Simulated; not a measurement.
Problem. Rg, configuration [Rn] 5f14 6d10 7s1 (a chosen configuration; the ground configuration is not known). Calculated with a radial shooting solver on a logarithmic mesh with Libxc functionals: scalar-relativistic Kohn-Sham, PW91, spin-polarised, spherical densities, point nucleus; open shells are filled with parallel spins first (spin-orbit coupling, left out, can overturn this in heavy ions). Some entries of the table are withheld. Estimate them.

orbital  occ.  eigenvalue (eV)  <r^2> (bohr^2)  <1/r> (bohr^-1)
1s up       1        -188962.5       0.0001430            187.6
1s down     1        -188962.5       0.0001430            187.6
2s up       1        -38303.98        0.002086            44.08
2s down     1        -38303.97        0.002086            44.08
2p up       3        -28727.28        0.002181            30.99
2p down     3        -28727.27        0.002181            30.99
3s up       1        -10225.74         0.01361            15.64
3s down     1        -10225.73         0.01361            15.64
3p up       3        -7673.633         0.01640            12.12
3p down     3        -7673.626         0.01640            12.12
3d up       5        -6141.745         0.01400            10.92
3d down     5        -6141.739         0.01400            10.92
4s up       1        -2898.604         0.06091            6.815
4s down     1        -2898.594         0.06091            6.815
4p up       3        -2075.119         0.07746            5.501
4p down     3        -2075.107         0.07746            5.501
4d up       5        -1492.160         0.08358            4.923
4d down     5        -1492.147         0.08358            4.923
4f up       7        -946.6831         0.07579            4.565
4f down     7        -946.6715         0.07579            4.565
5s up       1        -739.5669          0.2360            3.214
5s down     1        -739.5536          0.2360            3.214
5p up       3        -467.2470          0.3189            2.612
5p down     3        -467.2303          0.3189            2.612
5d up       5        -256.2138          0.4114            2.227
5d down     5        -256.1891          0.4114            2.227
6s up       1        -127.4993          0.9976            1.447
6s down     1        -127.4698          0.9972            1.447
5f up       7         -63.0615             (1)            1.779
5f down     7         -63.0309             (2)            1.779
6p up       3         -56.1409           1.615            1.095
6p down     3         -56.0621           1.609            1.097
7s up       1              (3)           7.399           0.4988
7s down     0              (4)           7.494           0.4982
6d up       5              (5)           4.145           0.6998
6d down     5              (6)           4.089           0.7058

Solution. 
(1) 5f up <r^2> (bohr^2): 0.6217
(2) 5f down <r^2> (bohr^2): 0.6215
(3) 7s up eigenvalue (eV): -8.8392
(4) 7s down eigenvalue (eV): -8.2210
(5) 6d up eigenvalue (eV): -6.5687
(6) 6d down eigenvalue (eV): -6.1844

The run behind this took 0.55 s of wall time on one thread (processor not recorded).
